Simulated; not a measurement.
Caution: the restricted solution is unstable towards spin-unrestricted or complex orbitals, so a lower solution exists and this singlet may not be the ground state.  By single points with PBE0-D3(BJ)/def2-SVP this is an excited spin state. Its broken-symmetry solution at this geometry lies 0.66 eV above the relaxed state of multiplicity 3.

Fe phthalocyanine, multiplicity 1 (charge 0, multiplicity 1)

Method: PBE0-D3(BJ)/def2-SVP // PBE-D3(BJ)/def2-SVP.

```json
{
 "HOMO": "-5.35 eV",
 "dipole_moment": "0.00 D",
 "LUMO": "-2.96 eV",
 "HOMO–LUMO gap": "2.38 eV",
 "fall_of_the_energy_when_the_singlet_is_solved_spin_unrestricted": "1.036 eV",
 "<S²> of the broken-symmetry singlet": "1.02",
 "charge on the central atom (Mulliken)": "0.91 e",
 "total_energy": "-2927.5378 Ha"
}
```

```xyz
57

Fe     0.0000     0.0000     0.0002
N      1.9270    -0.0004     0.0009
N      2.4010     2.3830     0.0010
C      2.7633     1.1147     0.0012
C      2.7626    -1.1158     0.0011
C      4.1670     0.7038     0.0014
C      4.1666    -0.7058     0.0017
C      5.3627     1.4326     0.0015
C      5.3624    -1.4345     0.0021
C      6.5661     0.7053     0.0020
C      6.5659    -0.7072     0.0027
H      5.3462     2.5321     0.0021
H      5.3468    -2.5340     0.0017
H      7.5263     1.2432     0.0026
H      7.5258    -1.2454     0.0023
N      0.0003     1.9083     0.0000
N     -2.4001     2.3838    -0.0010
C     -1.1255     2.7450    -0.0006
C      1.1263     2.7447     0.0005
C     -0.7103     4.1273    -0.0004
C      0.7113     4.1271     0.0001
C     -1.4385     5.3334    -0.0008
C      1.4407     5.3326     0.0003
C     -0.7110     6.5247    -0.0002
C      0.7142     6.5244     0.0001
H     -2.5377     5.3180    -0.0014
H      2.5399     5.3151     0.0013
H     -1.2432     7.4881    -0.0008
H      1.2468     7.4875     0.0004
N     -1.9270     0.0004    -0.0005
N     -2.4009    -2.3830    -0.0004
C     -2.7633    -1.1147    -0.0005
C     -2.7626     1.1158    -0.0010
C     -4.1669    -0.7038    -0.0011
C     -4.1666     0.7058    -0.0014
C     -5.3627    -1.4326    -0.0013
C     -5.3624     1.4345    -0.0021
C     -6.5661    -0.7053    -0.0018
C     -6.5658     0.7072    -0.0023
H     -5.3462    -2.5321    -0.0011
H     -5.3468     2.5340    -0.0023
H     -7.5262    -1.2432    -0.0022
H     -7.5258     1.2454    -0.0027
N     -0.0003    -1.9083     0.0003
N      2.4001    -2.3838     0.0009
C      1.1255    -2.7450     0.0005
C     -1.1263    -2.7447    -0.0001
C      0.7103    -4.1273     0.0002
C     -0.7113    -4.1271    -0.0002
C      1.4385    -5.3334     0.0001
C     -1.4406    -5.3326    -0.0007
C      0.7110    -6.5247    -0.0001
C     -0.7142    -6.5244    -0.0006
H      2.5378    -5.3180     0.0003
H     -2.5399    -5.3151    -0.0008
H      1.2432    -7.4881    -0.0005
H     -1.2468    -7.4875    -0.0011
```
